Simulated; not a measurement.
Harmonic frequencies (cm⁻¹) at PBE0-D4/def2-TZVP from the program: 122, 158, 322, 455, 600, 716, 752, 838, 1037, 1950, 1951, 2614.

Question: Which molecule is it?
A. `F[B]1[AlH][SiH2]1`
B. `OC1=NC(F)O1`
C. `Cl[BH][GaH2]`
D. `N=CCF`

Answer: C.

Wall-clock times of runs on species here: PBE0-D4/def2-TZVP vibrational analysis (4 runs), 61 s to 5.4 min each. They ran on 2 to 4 threads of Arm Neoverse V1 or Arm Neoverse V2 (where recorded). Some shared hosts; development build.
